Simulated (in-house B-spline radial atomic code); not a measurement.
Removing one electron from Pu48+

Closed shell [Kr] 4d10. Computed with a B-spline radial code for spherical atoms: Koopmans values of Dirac-Hartree-Fock plus a diagonal self-energy, in second order or with its direct term screened (direct RPA, with the hole-particle interaction, or full time-dependent Hartree-Fock), linearised in energy; no-pair Dirac-Coulomb Hamiltonian, finite nucleus. Shifts add to the Koopmans value (the ΔSCF shift is orbital relaxation alone); the final value takes TDHF screening with Breit and QED.

Command:
```bash
python run_mb.py task.json out
```
Settings (nuclear radius in fm, box in bohr, cutoff in hartree):
```
basis_form          2
Z                   94
core_configuration  [Kr] 4d10
rms_radius          5.8948
mass_number         244
speed_of_light      137.036
box_radius          2.605
lmax                7
intervals           56
virtual_cutoff      35344.0
```

Time taken, with all properties: 39 s on 1 thread of Intel(R) Xeon(R) Platinum 8559C (shared host).

Energies in eV:

```tsv
subshell	Koopmans	ΔSCF shift	second order	direct RPA	hole-particle	TDHF	Breit + QED	final
4d5/2	2777.56	-1.656	?	?	?	?	?	?
4d3/2	2839.82	-1.829	0.119	0.250	0.143	0.148	-2.651	2837.31
```

(1) What does the self-energy do to 4d5/2?

Answers

(1) It shifts the removal energy by 0.106 eV in second order, 0.272 with direct RPA, 0.163 with the hole-particle term and 0.169 with TDHF screening (quasi-particle weight 0.994); Breit and QED add -1.812 eV. The final value is 2775.92 eV, against 2774 ± 4 eV (NIST, tabulated theory).
